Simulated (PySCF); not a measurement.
The multiplicity was assumed; other spin states weren't computed. The geometry has D3d symmetry (within 0.05 Å) and had no frequency check at the DFT level, so a distortion to lower symmetry isn't ruled out.

B3LYP has the VWN-RPA correlation part, as in Gaussian. Excitations are Tamm–Dancoff values on a coarser integration grid. The basis has no diffuse functions, so Rydberg states are missing or too high.

## B6N6 cluster started as a hexagonal prism (charge 0, multiplicity 1)

Method: B3LYP-D3(BJ)/def2-SVP // PBE0-D3(BJ)/def2-SVP run with PySCF.

The HOMO comes out as -8.22 eV and the dipole moment is 0.00 D. The LUMO comes out as -2.32 eV, the HOMO–LUMO gap is 5.91 eV and the S1 excitation (TDA) comes out as 5.03 eV. The S1 oscillator strength is 0.000 and the T1 excitation (TDA) is 4.43 eV. The S1–T1 gap (TDA) is 0.60 eV and the vertical ionisation energy (Delta-SCF) is 10.30 eV. The total energy comes out as -477.4796 Ha and the cost comes out as roughly 8 core-minutes.

Bonded distances (Å): B1–N2 1.475, B1–N6 1.475, B1–N7 1.500, B1–B8 1.841, B1–B12 1.841, N2–B3 1.475, N2–B8 1.500, B3–N4 1.475, B3–B8 1.841, B3–N9 1.500, B3–B10 1.841, N4–B5 1.475, N4–B10 1.500, B5–N6 1.475, B5–B10 1.841, B5–N11 1.500, B5–B12 1.841, N6–B12 1.500, N7–B8 1.475, N7–B12 1.475, B8–N9 1.475, N9–B10 1.475, B10–N11 1.475, N11–B12 1.475. Angles (°): N2–B1–N6 131.6, N2–B1–N7 101.7, N2–B1–B8 52.4, N2–B1–B12 122.6, N6–B1–N7 101.7, N6–B1–B8 122.6, N6–B1–B12 52.4, N7–B1–B8 51.2, N7–B1–B12 51.2, B8–B1–B12 78.1, B1–N2–B3 103.7, B1–N2–B8 76.4, B3–N2–B8 76.4, N2–B3–N4 131.6, N2–B3–B8 52.4, N2–B3–N9 101.7, N2–B3–B10 122.6, N4–B3–B8 122.6, N4–B3–N9 101.7, N4–B3–B10 52.4, B8–B3–N9 51.2, B8–B3–B10 78.1, N9–B3–B10 51.2, B3–N4–B5 103.7, B3–N4–B10 76.4, B5–N4–B10 76.4, N4–B5–N6 131.6, N4–B5–B10 52.4, N4–B5–N11 101.7, N4–B5–B12 122.6, N6–B5–B10 122.6, N6–B5–N11 101.7, N6–B5–B12 52.4, B10–B5–N11 51.2, B10–B5–B12 78.1, N11–B5–B12 51.2, B1–N6–B5 103.7, B1–N6–B12 76.4, B5–N6–B12 76.4, B1–N7–B8 76.4, B1–N7–B12 76.4, B8–N7–B12 103.7, B1–B8–N2 51.2, B1–B8–B3 78.1, B1–B8–N7 52.4, B1–B8–N9 122.6, N2–B8–B3 51.2, N2–B8–N7 101.7, N2–B8–N9 101.7, B3–B8–N7 122.6, B3–B8–N9 52.4, N7–B8–N9 131.6, B3–N9–B8 76.4, B3–N9–B10 76.4, B8–N9–B10 103.7, B3–B10–N4 51.2, B3–B10–B5 78.1, B3–B10–N9 52.4, B3–B10–N11 122.6, N4–B10–B5 51.2, N4–B10–N9 101.7, N4–B10–N11 101.7, B5–B10–N9 122.6, B5–B10–N11 52.4, N9–B10–N11 131.6, B5–N11–B10 76.4, B5–N11–B12 76.4, B10–N11–B12 103.7, B1–B12–B5 78.1, B1–B12–N6 51.2, B1–B12–N7 52.4, B1–B12–N11 122.6, B5–B12–N6 51.2, B5–B12–N7 122.6, B5–B12–N11 52.4, N6–B12–N7 101.7, N6–B12–N11 101.7, N7–B12–N11 131.6.
Charge 0, spin multiplicity 1.
